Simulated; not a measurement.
Si₂-, multiplicity 2 (lowest of 2S+1 = 2, 4 at CCSD(T)/def2-TZVPP on PBE0 minima; our sources give no spin for the ground state, which may be another), most abundant isotopes (27.9769 and 27.9769 u). Constants from fifth-degree fits in 1/R to seven points on the lowest solution found; no spin–orbit coupling, no relativity up to Kr; ω_e x_e and α_e move by some per cent with the fit.

Frozen-core correlation. CBS: X⁻³ extrapolation of the correlation energy, Hartree–Fock from the larger set.

Run with an electronic-structure code. Each number belongs to the level named beside it.

```json
[
 {"level": "CCSD(T)/CBS(def2-TZVPP, def2-QZVPP)", "r_e (Å)": "2.1133", "ω_e (cm⁻¹)": "585.8", "ω_e x_e (cm⁻¹)": "2.45", "α_e (cm⁻¹)": "0.00150"}
]
```

Derive the rotational constants, the centrifugal constant, the fundamental, the zero-point energy and the force constant.


μ = 13.98846 u.
- CCSD(T)/CBS(def2-TZVPP, def2-QZVPP): B_e = 16.8576/(μ r_e²) = 0.26985 cm⁻¹; B₀ = B_e − α_e/2 = 0.26910 cm⁻¹; D = 4B_e³/ω_e² = 2.29e-07 cm⁻¹; fundamental ω_e − 2ω_e x_e = 581 cm⁻¹; zero-point energy ω_e/2 − ω_e x_e/4 = 292 cm⁻¹; k = μ(2πcω_e)² = 283 N/m
